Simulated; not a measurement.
`[CH3][Al]([F])[F]` + HBr → `[F][Al]([F])[Br]` + CH₄ at 400 K and 1 bar (ligand exchange at the Al–C bond).

Program: an electronic-structure code. Geometries: PBE0-D4/def2-TZVP. ΔE: electronic, gas phase. CBS: MP2 limit from def2 TZ/QZ plus the TZ coupled-cluster correction, frozen cores. This one scheme is used for every species. For Br outer-core shells are correlated without core-valence functions, which leaves a few kJ/mol of doubt a bond. Scalar relativity is left out up to krypton.

| species | CCSD(T)/CBS energy (Eh) | H − E (kJ/mol) | S (J/(mol·K)) |
| --- | --- | --- | --- |
| `[CH3][Al]([F])[F]` | -481.63134 | 133.7 | 354.8 |
| HBr | -2573.91920 | 27.6 | 207.2 |
| `[F][Al]([F])[Br]` | -3015.14527 | 39.2 | 331.0 |
| CH₄ | -40.46206 | 131.3 | 197.2 |

H − E and S are ideal-gas, rigid-rotor, harmonic terms from PBE0-D4/def2-TZVP. 1 Eh = 2625.50 kJ/mol, R = 8.31446 J/(mol·K).

Task: By hand: ΔE, ΔH, ΔS and ΔG.

Result: ΔE = (-3015.14527) + (-40.46206) − (-481.63134) − (-2573.91920) = -0.05679 Eh = -149.1 kJ/mol. Δ(H − E) = 39.2 + 131.3 − 133.7 − 27.6 = 9.2, so ΔH = -139.9 kJ/mol. ΔS = 331.0 + 197.2 − 354.8 − 207.2 = -33.8 J/(mol·K). ΔG = -139.9 − 400 × (-33.8)/1000 = -126.4 kJ/mol.

Task: By hand: the equilibrium constant, and the temperature at which ΔG would vanish if ΔH and ΔS stayed fixed.

Result: log₁₀ K = −ΔG/(RT ln 10) = 16.5. ΔG = 0 at ΔH/ΔS = 4139 K, far beyond where these terms or the molecules hold.

ΔH outweighs TΔS. A doubt of 5 kJ/mol in ΔE shifts log₁₀ K by 0.7 here. Modes under 60 cm⁻¹, often nearly free rotors, make the harmonic entropy too high. These are equilibria of isolated gas molecules and say nothing of rates. Largest T1 diagnostic: 0.012 (customary marks: 0.02 for closed shells, 0.045 for open ones).

Wall-clock times of runs on species here (2 to 7 atoms): PBE0-D4/def2-TZVP relaxation (4 runs), 0.85 to 16 s each; PBE0-D4/def2-TZVP vibrational analysis (4 runs), 1.7 to 55 s each. They ran on 2 threads of AMD EPYC 7R13 (where recorded). Some hosts were shared, so the times are rough. The program was a development build.
